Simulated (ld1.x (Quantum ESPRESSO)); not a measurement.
## PBE TM dataset for carbon, scalar-relativistic all-electron reference.

ld1.x (Quantum ESPRESSO) 7.5 input, shortened:

```
&input
   title='C', zed=6., rel=1, dft='PBE', iswitch=3,
   config='[He] 2s2 2p1'
 /
 &inputp
   pseudotype=2, tm=.true., lloc=-1, rcloc=1.75,
   nlcc=.true., rcore=0.65
 /
2
2S  1  0   2.00   0.00  1.05  1.05  0.0
2P  2  1   1.00   0.00  2.80  2.80  0.0
 &test
   configts(1)='2s2 2p1'
 /
```

All-electron outer shells of the reference configuration (PBE, scalar-relativistic, ld1.x):

```tsv
shell	level (eV)	outermost node (bohr)	outermost maximum (bohr)
2s	-25.76	0.38	1.17
2p	-17.00	–	1.11
```

Estimate the cutoffs (Ry, on a coarse ladder) from which the occupation-weighted sum of valence levels, in a spherical-Bessel basis at the reference potential, stays within 10 and 1 mRy of its value at 400 Ry.

40 Ry and 100 Ry.

Does the potential have ghost states?

No extra level below or beside the all-electron valence levels (s, p, d, f tested).

Which valence shell sets the plane-wave cutoff?

2s: its level needs 90 Ry to come within 1 mRy, against 21 Ry for 2p.

Tests: 2s2 2p2; 2s2 2p0; 2s1 2p0; 2s1 2p3; 2s0 2p4; 2s1 2p2; 2s2 2p1.5. Which has the largest error in its energy relative to the reference configuration, and how large is it?

2s1 2p0, with +964 meV (all-electron minus pseudo) on +72.35 eV.

Time and hardware: the calculation behind this needed 0.8 s of wall time on one thread (processor not recorded).
